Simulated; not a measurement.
Results of a calculation; reference values are marked as such.
All-electron atom: neutral osmium in [Xe] 4f14 5d6 6s2 (the NIST ground configuration). Level of theory: Dirac Kohn-Sham, BLYP, spin-unpolarised, spherical densities, finite nucleus; open shells fill j = l - 1/2 first; Fermi nuclear charge, rms radius 5.4126 fm (a radial shooting solver on a logarithmic mesh with Libxc functionals).

Spin-orbit splittings of the eigenvalues, e(l+1/2) - e(l-1/2), with zeta = 2 splitting/(2l+1) and mean radii in bohr:

\begin{tabular}{lrrrrr}
shell & occ. & splitting (eV) & zeta (eV) & <r> j=l-1/2 & <r> j=l+1/2 \\ \hline
2p & 6 & 1532 & 1021 & 0.06130 & 0.06949 \\
3p & 6 & 334.0 & 222.6 & 0.1835 & 0.1986 \\
3d & 10 & 72.35 & 28.94 & 0.1734 & 0.1781 \\
4p & 6 & 78.49 & 52.33 & 0.4357 & 0.4693 \\
4d & 10 & 14.54 & 5.815 & 0.4825 & 0.4938 \\
4f & 14 & 2.805 & 0.8015 & 0.5527 & 0.5609 \\
5p & 6 & 12.25 & 8.164 & 1.100 & 1.202 \\
5d & 6 & 1.034 & 0.4137 & 1.783 & 1.871 \\
\end{tabular}

Run time: the run behind this took 0.19 s of wall time on one thread (processor not recorded).
